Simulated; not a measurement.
U III, 90 electrons, occupied as [Rn] 5f4. Calculated with a radial shooting solver on a logarithmic mesh with Libxc functionals: non-relativistic Kohn-Sham, LB94 model potential, spin-polarised, spherical densities, point nucleus; open shells are filled with parallel spins first (spin-orbit coupling, left out, can overturn this in heavy ions); relativity is left out, which matters for an element this heavy.

Normalised radial functions P(r) = r R(r), r in bohr:

r,5d up,5d down,5f down
0.002789,0.0002,0.0002,0.0000
0.00433,0.0008,0.0008,0.0000
0.006778,0.0028,0.0028,0.0000
0.01052,0.0094,0.0094,0.0001
0.01647,0.0300,0.0302,0.0007
0.02578,0.0869,0.0874,0.0033
0.04003,0.2113,0.2124,0.0141
0.06266,0.4032,0.4053,0.0534
0.09729,0.4744,0.4768,0.1592
0.1523,0.0673,0.0676,0.3514
0.2364,-0.6110,-0.6142,0.4690
0.3701,-0.3789,-0.3808,0.1914
0.5792,0.8430,0.8472,-0.4759
0.8994,1.1950,1.1967,-0.9214
1.408,0.5123,0.5060,-0.7786
2.186,0.0770,0.0750,-0.4035
3.421,0.0029,0.0028,-0.1298
5.312,0.0000,0.0000,-0.0195

5d up: eigenvalue -120.26 eV, 2 radial nodes at r = 0.159, 0.430 bohr, <r> = 0.882 bohr, 90 % of the charge inside 1.28 bohr. 5d down: eigenvalue -119.68 eV, 2 radial nodes at r = 0.159, 0.430 bohr, <r> = 0.879 bohr, 90 % of the charge inside 1.28 bohr. 5f down (empty): eigenvalue -24.454 eV, 1 radial node at r = 0.427 bohr, <r> = 1.32 bohr, 90 % of the charge inside 2.12 bohr.

Cost: the run behind this needed 0.28 s (wall time) on one thread (processor not recorded).
